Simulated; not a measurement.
Calculated with an electronic-structure code (gas phase, PBE0-D4/def2-TZVP geometries, no zero-point term in ΔE). CCSD(T)/CBS is the MP2 limit (def2-TZVPP, def2-QZVPP) plus CCSD(T) − MP2 in def2-TZVPP, frozen cores. DFT in def2-TZVPP. B3LYP here is the variant with VWN-RPA as its local correlation; programs differ in this. Each species was taken in one conformer, which may not be the lowest.

`C[CH](C)[AlH][SH]` + `N=C1O[SiH]1O` → `CO[SiH]1OC1=N` + `C[CH2][AlH][SH]`  (substitution at a C–C bond)

CCSD(T)/CBS gives +10.5 kcal/mol.

Task: Another level gave +9.7 kcal/mol. Which?
A. MP2/def2-TZVPP
B. r2SCAN/def2-TZVPP
C. B3LYP/def2-TZVPP
D. HF/def2-TZVPP

Result: B. r2SCAN 9.7, MP2/def2-TZVPP 11.6, HF/def2-TZVPP 6.5, B3LYP 7.9 kcal/mol.

Largest T1 diagnostic among the species: 0.016.

In def2-TZVPP, CCSD(T) changes the Hartree–Fock value by +3.7 kcal/mol (the triples alone add +0.4 kcal/mol) and MP2 changes it by +5.1 kcal/mol.

CCSD(T)/CBS has its own doubt, a few kJ/mol and more with outer-core shells, so smaller differences from it don't rank the levels.

Wall-clock times of runs on species here (8 to 14 atoms): PBE0-D4/def2-TZVPP single point (4 runs), 2.9 to 8.5 s each; PBE0-D4/def2-TZVP vibrational analysis (3 runs), 1.9 to 6.4 min each. They ran on 2 to 4 threads of various Arm Neoverse and Intel Xeon processors (where recorded). Some hosts were shared, and the program was a development build.
